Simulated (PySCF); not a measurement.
C4H5P3.
Atom-mapped SMILES: `[CH3:1][c:2]1[p:3][cH:4][p:5][cH:6][p:7]1` (hydrogens: H8, H9, H10 on C1; H11 on C4; H12 on C6)

Structure used (GFN2-xTB), in Å, numbered top down from 1:
```xyz
12
C4H5P3 angstrom
C      2.1504   -0.1097    0.5271
C      0.6794   -0.0349    0.1873
P      0.0771    1.5896   -0.0078
C     -1.5919    1.4521   -0.4352
P     -2.6855    0.1365   -0.6859
C     -1.7432   -1.2824   -0.3908
P     -0.1009   -1.5880    0.0531
H      2.7447   -0.1547   -0.3875
H      2.4696    0.7699    1.0852
H      2.3744   -1.0020    1.1107
H     -2.0588    2.4251   -0.5777
H     -2.3142   -2.2022   -0.5044
```

The closed-shell SCF was solved with PySCF and density fitting under several settings on one GFN2-xTB geometry (grid level 2 and gas phase unless stated).

```csv
settings,basis functions,SCF cycles,E (Eh),HOMO (eV),LUMO (eV),dipole (D)
PBE0/pcSseg-1,165,14,-1178.8182,-7.37,-2.49,0.73
PBE0/def2-SVPD,192,14,-1178.4606,-7.33,-2.49,0.70
"wB97X-D/6-31G*, energy threshold 1e-11 Eh",120,13,-1179.3129,-8.86,-0.61,0.65
"PBE0/def2-SVP, damping 0.1 at the start, DIIS from the seventh cycle, start guess atom",135,20,-1178.4480,-7.29,-2.37,0.70
```

Problem. Estimate the rows for these settings: (1) WP04/6-31G, IEF-PCM chloroform; (2) PBE0/MINI, damping 0.2 at the start, DIIS from the seventh cycle, energy threshold 1e-08 Eh.

Solution. 
```tsv
settings	basis functions	SCF cycles	E (Eh)	HOMO (eV)	LUMO (eV)	dipole (D)
WP04/6-31G, IEF-PCM chloroform	85	15	-1193.6433	-8.31	-4.06	0.85
PBE0/MINI, damping 0.2 at the start, DIIS from the seventh cycle, energy threshold 1e-08 Eh	52	13	-1172.3266	-8.38	-3.41	0.42
```

Problem. Over all rows, what range does the HOMO–LUMO gap span?

Solution. From 4.25 eV (WP04/6-31G, IEF-PCM chloroform) to 8.25 eV (wB97X-D/6-31G*, energy threshold 1e-11 Eh). The functional of the narrowest has 12 % exact exchange, that of the widest range-separated exact exchange.

Problem. And the dipole moment?

Solution. From 0.42 D (PBE0/MINI, damping 0.2 at the start, DIIS from the seventh cycle, energy threshold 1e-08 Eh) to 0.85 D (WP04/6-31G, IEF-PCM chloroform); the largest is 2.02 times the smallest, and the median is 0.70 D.

Problem. Compare two rows with the functional PBE0: PBE0/def2-SVP, damping 0.1 at the start, DIIS from the seventh cycle, start guess atom and PBE0/MINI, damping 0.2 at the start, DIIS from the seventh cycle, energy threshold 1e-08 Eh. Which energy is lower, and by how much?

Solution. PBE0/def2-SVP, damping 0.1 at the start, DIIS from the seventh cycle, start guess atom (135 functions) lies 6.1214 Eh or 3841 kcal/mol below PBE0/MINI, damping 0.2 at the start, DIIS from the seventh cycle, energy threshold 1e-08 Eh (52 functions).

wB97X-D ran without the empirical dispersion term, which would shift the total energy alone. Cycle counts include a coarse-grid stage where the run had one. All basis functions are spherical, in the Pople sets too. WP04 was designed for NMR shieldings or shifts; total energies of different functionals aren't comparable. Geometry: GFN2-xTB; no vibrations or thermal averaging.

Timing: 6 timed runs behind this (inputs of 12 atoms) needed 5.3 to 85 s of wall time each (median 15 s), on one thread of Arm Neoverse V2 (where recorded). For example: PBE0/MINI NMR shielding, 5.3 s; WP04/6-31G indirect spin-spin coupling, 13 s; PBE0/def2-SVP NMR shielding, 17 s; PBE0/pcSseg-1 NMR shielding, 19 s; TDDFT PBE0/def2-SVPD, 85 s. Each time covers all that its run computed. Some hosts were shared, so the times are rough.
